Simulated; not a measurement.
The same redistribution along the group Ti, Zr, Hf.

Gas-phase electronic energies from the program, PBE0-D4/def2-TZVP geometries. CCSD(T)/CBS is the MP2 limit (def2-TZVPP, def2-QZVPP) plus CCSD(T) − MP2 in def2-TZVPP, frozen cores. def2 core potentials past Kr. For Hf, Mg, Ti, Zr outer-core shells are correlated without core-valence functions, which leaves a few kJ/mol of doubt a bond. Scalar relativity is left out up to krypton. One conformer a species, not always the lowest.

```csv
reaction,CCSD(T)/def2-SVP (kJ/mol),CCSD(T)/CBS(def2) (kJ/mol)
`C[N](C)[Ti]([Cl])([N](C)C)[N](C)C` + `[F][Mg][SH]` → `C[N](C)[Ti]([F])([N](C)C)[N](C)C` + `[SH][Mg][Cl]`,-17,-10
`C[N](C)[Zr]([Cl])([N](C)C)[N](C)C` + `[F][Mg][SH]` → `C[N](C)[Zr]([F])([N](C)C)[N](C)C` + `[SH][Mg][Cl]`,-16,-11
`C[N](C)[Hf]([Cl])([N](C)C)[N](C)C` + `[F][Mg][SH]` → `C[N](C)[Hf]([F])([N](C)C)[N](C)C` + `[SH][Mg][Cl]`,-20,-15
```

Largest T1 diagnostic: 0.022, for `C[N](C)[Ti]([Cl])([N](C)C)[N](C)C`.

Wall-clock times of runs on species here: CCSD(T)/def2-TZVPP single point (8 runs), 1.9 s to 2.4 min each. They ran on 2 to 11 threads of AMD EPYC 7R13 or Arm Neoverse V2 (where recorded), plus one NVIDIA H100 GPU for 6 of the runs. Some shared hosts; development build.
